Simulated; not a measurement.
Ra XX, 69 electrons, occupied as [Xe] 4f14 5d1. Method: scalar-relativistic Kohn-Sham, PBE, spin-unpolarised, spherical densities, point nucleus; computed with a radial shooting solver on a logarithmic mesh with Libxc functionals.

Radial electron density D(r) = 4 pi r^2 rho(r):

r (bohr)  D(r) (e/bohr)
0.002688          59.41
0.003104          68.73
0.003556          78.06
0.004107          88.19
0.004743          98.16
0.005434          107.0
0.006275          115.0
0.00719           120.8
0.008303          124.5
0.009589          125.4
0.01099           123.7
0.01269           119.8
0.01465           115.1
0.01679           111.5
0.01939           110.8
0.02239           115.1
0.02565           124.4
0.02963           138.7
0.03394           153.5
0.0392            165.9
0.04527           170.4
0.05186           165.3
0.0599            152.5
0.06917           139.0
0.07925           133.2
0.09153           138.6
0.1049            151.3
0.1211            161.7
0.1399            157.5
0.1602            138.4
0.1851            112.6
0.2137            96.98
0.2448            98.23
0.2828            108.5
0.3266            111.9
0.3741            100.2
0.4321            76.45
0.495             53.95
0.5717            37.66
0.6603            28.54
0.7564            22.16
0.8736            15.01
1.009             8.182
1.156             3.618
1.335             1.144
1.542            0.2604
1.766           0.04590
2.04           0.004923
2.337         0.0003960

D(r) has 4 maxima, at r = 0.00936, 0.0449, 0.126, 0.314 bohr, and minima at 0.0185, 0.0799, 0.226 bohr, inside which lie 1.85, 10.89, 30.24 electrons.

Run time: the run behind this took 0.18 s (wall time) on one thread (processor not recorded).
